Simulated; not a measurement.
Question: Th, configuration [Rn] 6d2 7s2. Method: scalar-relativistic Kohn-Sham, PBEsol, spin-unpolarised, spherical densities, point nucleus; hard spherical wall at 7 bohr; computed with a radial shooting solver on a logarithmic mesh with Libxc functionals. Some entries of the table are withheld. Estimate them.

orbital  occ.  eigenvalue (eV)  <r^2> (bohr^2)  <r> (bohr)
1s          2        -110026.5       0.0002780     0.01409
2s          2        -20401.56        0.004168     0.05919
2p          6        -17065.92        0.003690     0.05487
3s          2        -5111.962         0.02671      0.1527
3p          6        -4181.184         0.02844         (1)
3d         10        -3348.350             (2)         (3)
4s          2        -1283.766          0.1241      0.3317
4p          6              (4)          0.1443      0.3566
4d         10        -664.9079          0.1582      0.3708
4f         14        -327.9141          0.1610      0.3703
5s          2        -281.7290          0.5429      0.6971
5p          6        -188.9919          0.6912      0.7849
5d         10         -89.3810          0.9802      0.9290
6s          2         -44.5229           2.629       1.535
6p          6         -21.9849           3.994       1.884
7s          2          -3.1441           14.64       3.664
6d          2          -1.8845           9.986       2.969
7p          0           1.4025           18.53       4.142
7d          0           8.9346           20.14       4.206

Answer: 
(1) 3p <r> (bohr): 0.1565
(2) 3d <r^2> (bohr^2): 0.02364
(3) 3d <r> (bohr): 0.1422
(4) 4p eigenvalue (eV): -979.5881

Cost: the run behind this needed 0.17 s of wall time on one thread (processor not recorded).
